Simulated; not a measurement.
Several starts with the same atoms were relaxed. C5H11Si, drawn as [CH]=C[Si](C)(C)C. Multiplicity 2 throughout.

Atoms are numbered as in this geometry, which each start damages in one way:

```xyz
17

C      0.4578     2.4090    -1.3308
C      0.6346     1.7471    -0.2417
Si     0.0173    -0.0575     0.1239
C     -0.3245    -0.1945     1.9966
C     -1.5659    -0.4103    -0.8750
C      1.4090    -1.2565    -0.3944
H     -0.0381     2.2225    -2.2587
H      1.1884     2.1768     0.5851
H     -0.3239    -1.2319     2.3189
H     -1.2914     0.2282     2.2541
H      0.4264     0.3280     2.5809
H     -2.3702     0.2618    -0.5910
H     -1.3937    -0.2835    -1.9393
H     -1.9153    -1.4274    -0.7188
H      2.3589    -0.9821     0.0551
H      1.1852    -2.2765    -0.0931
H      1.5454    -1.2532    -1.4717
```
Charge 0, spin multiplicity 2.

Method: PBE0/def2-TZVP, unrestricted as run.

```
                               start  first stationary point                                                                                     final structure  point group  ΔE (kcal/mol)
-  ---------------------------------  ----------------------  --------------------------------------------------------------------------------------------------  -----------  -------------
A  positions of Si3 and C6 exchanged                 minimum  lost C–Si, Si–C, Si–C, C–H …; formed C–C, Si–H, Si–H, Si–H … (bonds: 4 C–C, 8 C–H, 1 C–Si, 3 H–Si)           C1           34.8
B  positions of C1 and Si3 exchanged                 minimum       lost C–H, Si–C, Si–C, Si–C; formed C–C, C–C, C–C, Si–H (bonds: 4 C–C, 10 C–H, 1 C–Si, 1 H–Si)           Cs           27.1
C     all coordinates scaled by 0.88                 minimum                                                                                          same bonds           Cs            0.0
D     bond C6-H17 stretched by 0.9 A                 minimum                                                                                          same bonds           Cs            0.0
E     all coordinates scaled by 1.25                 minimum                                                                                          same bonds           Cs            0.0
```

ΔE is the electronic energy of the final structure above the lowest one found. Bonds are judged by distance (1.2 times the sum of covalent radii, 1.32 for bridging hydrogen, 1.5 where pieces are held stiffly; atoms across a flat four-ring of two O, N, S or halogen bridges, and doubly bridged s-block atoms, are not joined). A few starts can't show that the lowest structure is among them.
